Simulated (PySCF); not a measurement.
Positional isomers: azulene cyano. Gas-phase values, no solvent. Strings in code marks are SMILES.

The four lowest singlet excitations (Tamm–Dancoff). All values below come from B3LYP-D3(BJ)/def2-TZVP // B3LYP-D3(BJ)/def2-SVP (PySCF). B3LYP has the VWN-RPA correlation part, as in Gaussian. Excitations are Tamm–Dancoff values on a coarser integration grid. The basis has no diffuse functions, so Rydberg states are missing or too high.

| state | energy (eV) | wavelength (nm) | oscillator strength |
|---|---|---|---|
| S1 | 2.23 | 556 | 0.014 |
| S2 | 3.50 | 355 | 0.006 |
| S3 | 4.49 | 276 | 0.031 |
| S4 | 5.22 | 238 | 0.984 |

Problem. Say which member gives these states.
A. `N#Cc1ccc2cccccc1-2`
B. `N#Cc1cccc2cccc-2c1`
C. `N#Cc1ccccc2cccc1-2`

Solution. C, `N#Cc1ccccc2cccc1-2`
